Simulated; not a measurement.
Correlation energies of C$_{2}$H$_{7}$ClSi, SMILES `CC([SiH3])Cl` by basis set

Cartesian coordinates in Å:
```
C -0.343 -1.380 0.118
C -0.268 -0.053 -0.605
Si 0.409 1.367 0.443
Cl 0.805 -0.188 -2.047
H -0.706 -2.169 -0.544
H 0.637 -1.679 0.498
H -1.029 -1.300 0.966
H -1.247 0.218 -1.005
H 1.779 1.016 0.895
H -0.469 1.551 1.632
H 0.433 2.619 -0.351
```

Total charge 0; spin multiplicity 1. The geometry is a stationary point of PBE0-D4/def2-TZVP. Frozen core, restricted reference, the Gaussian-basis code of the program. CBS rows extrapolate triple and quadruple zeta; past MP2 they add the triple-zeta difference.

| basis | HF (Eh) | MP2 corr. |
| --- | --- | --- |
| def2-SVP | -827.94465 | -0.52670 |
| def2-TZVPP | -828.29376 | -0.67242 |
| def2-QZVPP | -828.31942 | -0.72362 |

(1) Estimate the CCSD correlation energy and the (T) correction in each basis where they were run (hartree).

Results:

(1) 
```csv
basis,CCSD corr.,(T)
def2-SVP,-0.58683,-0.01587
def2-TZVPP,-0.73064,-0.02900
CBS(def2),-0.81977,as TZ
```

Wall-clock times of runs on this molecule (11 atoms): PBE0-D4/def2-SVP single point, 1 s; PBE0-D4/def2-QZVPP single point, 8.5 s; MP2/def2-QZVPP single point, 20 s; PBE0-D4/def2-TZVP vibrational analysis, 2.2 min. They ran on 4 threads of Arm Neoverse V1. The hosts were shared with other jobs. The program was a development build.
